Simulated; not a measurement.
## Abstraction of H: GaH2(OH) + C3H5 → GaH2O + C3H6

Gas-phase species: GaH2(OH), singlet; C3H5 `C=[C]C`, doublet; GaH2O `[O][GaH2]`, doublet; C3H6 (propene) `C=CC`, singlet. A radical takes H: the energy is the difference in strength between the O–H bond broken and the C–H bond made.

Shapes, held fixed at every level: PBE0-D4/def2-TZVP. Programs: an electronic-structure code. The zero-point and thermal change to 298 K, harmonic and unscaled (PBE0-D4/def2-TZVP), is +4.0 kJ/mol.

| level | kind | ΔH(298 K) (kJ/mol) | core time (sum over the molecules) |
| --- | --- | --- | --- |
| HF/def2-SVP | Hartree–Fock | -5.9 | – |
| SPW92/def2-TZVPP | LDA | +55.0 | 7.4 s |
| r2SCAN-D4/def2-TZVPP | meta-GGA | +38.0 | 27 s |
| B3LYP-D4/def2-TZVPP | global hybrid | +28.3 | 21 s |
| r2SCAN0-D4/def2-TZVPP | global hybrid | +33.1 | 35 s |
| wB97X-V/def2-TZVPP | range-separated hybrid | +26.5 | 55 s |
| B2PLYP/def2-TZVPP | double hybrid | +35.0 | 30 s |

B2PLYP/def2-TZVPP gives ΔH(298 K) = +35.0 kJ/mol; the levels span -5.9 to +55.0. They disagree on the sign: 6 of 7 are positive. The median of the levels is +33.1. No measured value is set beside it here. Spin contamination: C3H5 (⟨S²⟩ up to 0.91). Open shells run unrestricted. Relativity is left out for Ga. Outer-core shells of Ga are correlated, in sets that cover them unevenly. Core time is wall time times threads, on shared x86 and Arm servers, and rough.

Time and hardware: 32 timed runs behind this (inputs of 4 to 9 atoms) took 0.6 to 75 s of wall time each (median 3.2 s), on 2 threads (processor not recorded). Among them: B3LYP-D4/def2-TZVPP single point (4 runs), 1.4 to 3.7 s each; PBE0-D4/def2-TZVP vibrational analysis (4 runs), 30 to 75 s each. The times give a sense of scale, and aren't a controlled comparison. The program was a development build.
